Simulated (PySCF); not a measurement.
## Diatomics of B with the sixth-period p block

PBE with triple-zeta basis sets in PySCF, for the lowest determinant that a PBE0 search found; no spin–orbit coupling. De refers to high-spin ground-configuration atoms. A positive dipole means M(−)B(+).

```json
{"M": "Pb", "basis": "def2-TZVPP", "state (unpaired electrons)": "quartet (σ ↑, π ↑↑)", "Re (Å)": "2.273", "ωe (cm⁻¹)": "486", "De (eV)": "2.84", "μ (D)": "-1.97"}
{"M": "Bi", "basis": "x2c-TZVPPall", "state (unpaired electrons)": "triplet (σ ↑, π ↑)", "Re (Å)": "2.142", "ωe (cm⁻¹)": "618", "De (eV)": "2.68", "μ (D)": "-1.39"}
{"M": "At", "basis": "def2-TZVPP", "state (unpaired electrons)": "singlet (closed shell)", "Re (Å)": "2.244", "ωe (cm⁻¹)": "526", "De (eV)": "3.72", "μ (D)": "-1.51"}
```

The shortest bond is that of BiB (2.142 Å), the longest that of BPb (2.273 Å).

The rows differ in basis set, which adds steps of its own.

Relativity is treated differently too: Pb scalar-relativistic core potentials; Bi spin-free X2C; At scalar-relativistic core potentials.

The state changes along the series, so neighbouring rows are not always alike in their bonding.

Spin–orbit coupling is left out, which matters for elements this heavy, above all for dissociation energies. States were picked by a PBE0 search and need not be the measured ground states.
